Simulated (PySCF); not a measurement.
Cu(py)(CN), C6H5CuN2 (singlet state).
Bonds: Cu1–N2, Cu1–C13, N2–C3, N2–C7, C3–C4, C4–C5, C5–C6, C6–C7, C13–N14. Hydrogens: H8 on C3; H9 on C4; H10 on C5; H11 on C6; H12 on C7.

Lines to be assigned: C 1s: 289.58 (area 1), 291.71 (area 1), 291.77 (area 2), 292.41 (area 2) eV; N 1s: 402.86 (area 1), 406.76 (area 1) eV; Cu 2p3/2: 938.04 eV.

Theory: PySCF, delta-SCF UKS SCAN, pcX-2 on the ionised atom (unc-x2c-TZVPall on a metal), pcseg-1 elsewhere, spin-free X2C. Isolated species at its PBE0-D3(BJ)/def2-SVP geometry, gas phase. Metal 2p energies of this one-determinant scheme are less reliable than its 1s energies.

(1) Order the nitrogen atoms by N 1s binding energy.

Results:

(1) 402.86 eV: N14 (nitrogen bonded to C); 406.76 eV: N2 (nitrogen bonded to 2 C and Cu). The listed N 1s values span 3.90 eV, from N14 (bonded to C) to N2 (bonded to 2 C and Cu).

Bonded neighbours of each site: Cu1: N and C; N2: 2 C and Cu; C3/C7: N, C and H; C4/C6: 2 C and H; C5: 2 C and H; C13: N and Cu; N14: C.

Task: Which photon energy gives electrons from Cu 2p3/2 of Cu1 a kinetic energy of 100 eV, and what is their de Broglie wavelength?

Result: hν = 938.04 + 100 = 1038.04 eV, recoil neglected; λ = 12.264 Å/√(E/eV) = 1.23 Å.

The first atom of each set that the bonding makes equivalent was ionised and stands for the set. The unrestricted hole states depart most from a pure doublet (⟨S²⟩ = 0.75; over 0.85 named) for C 1s of C3/C7 (0.87), C 1s of C4/C6 (0.89) and C 1s of C5 (0.95), which makes these values less certain. The 2p values add to the ΔSCF energy of one spin-free hole a correction within the shell (spin–orbit coupling, ligand field). 2p1/2 minus 2p3/2 (ligand field included): Cu 20.67 eV. Satellites of the metal's 2p lines aren't described.

Hardware: one thread of an Intel Xeon at 2.50 GHz (shared host). Cost: 4.9 min wall, 1.0 GiB resident at most.
